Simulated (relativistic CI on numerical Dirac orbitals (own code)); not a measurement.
# Radial parameters of Md⁶⁵⁺

Calculated at this level of theory: Dirac-Coulomb-Breit CI, separate exchange-only KLI orbitals for each configuration, a model potential for QED, unscaled Slater integrals (own radial code, finite nucleus).

Slater integrals F^k, G^k are unscaled and averaged over j, outside the closed core [Ar] 3d10; ζ comes from projecting the Hamiltonian with its Breit term on Σ l·s of the shell.

- 4s2.4p5.4d: ζ(4p) = 2.7335e+06, F^2(4p,4d) = 372660, G^1(4p,4d) = 455200, G^3(4p,4d) = 292480, ζ(4d) = 317690 cm⁻¹; <r>(4p) = 0.2648, <r^2>(4p) = 0.07989, <r>(4d) = 0.2645, <r^2>(4d) = 0.08022 (bohr units).
- 4s2.4p5.4f: ζ(4p) = 2.7284e+06, F^2(4p,4f) = 383200, G^2(4p,4f) = 283480, G^4(4p,4f) = 213080, ζ(4f) = 69681 cm⁻¹; <r>(4p) = 0.2649, <r^2>(4p) = 0.07997, <r>(4f) = 0.2406, <r^2>(4f) = 0.06509 (bohr units).
- 4s.4p6.4d: G^2(4s,4d) = 371970, ζ(4d) = 318720 cm⁻¹; <r>(4s) = 0.2518, <r^2>(4s) = 0.07164, <r>(4d) = 0.2645, <r^2>(4d) = 0.08022 (bohr units).

Averages of the first 10 configurations, taken without configuration mixing, which lowers the lowest level and can move excited configurations by several eV; other configurations of the list can lie among them:

| Configuration | Parity | States | Average energy above the lowest level (eV) |
| --- | --- | --- | --- |
| 4s2.4p6 | even | 1 | 0.3 |
| 4s2.4p5.4d | odd | 60 | 490.9 |
| 4s2.4p5.4f | even | 84 | 851.2 |
| 4s.4p6.4d | even | 20 | 1032.0 |
| 4s.4p6.4f | odd | 28 | 1392.5 |
| 4s2.4p5.5s | odd | 12 | 1720.1 |
| 4p6.4d.4f | odd | 140 | 2428.2 |
| 4p6.4d2 | even | 45 | 2071.2 |
| 4p5.4d3 | odd | 720 | 2557.2 |
| 4p5.4d2.4f | even | 3780 | 2910.5 |

Cost: the calculation behind this took 0.9 s of wall time on one thread of Intel Xeon 6975P-C (Granite Rapids). The host was shared with other jobs.
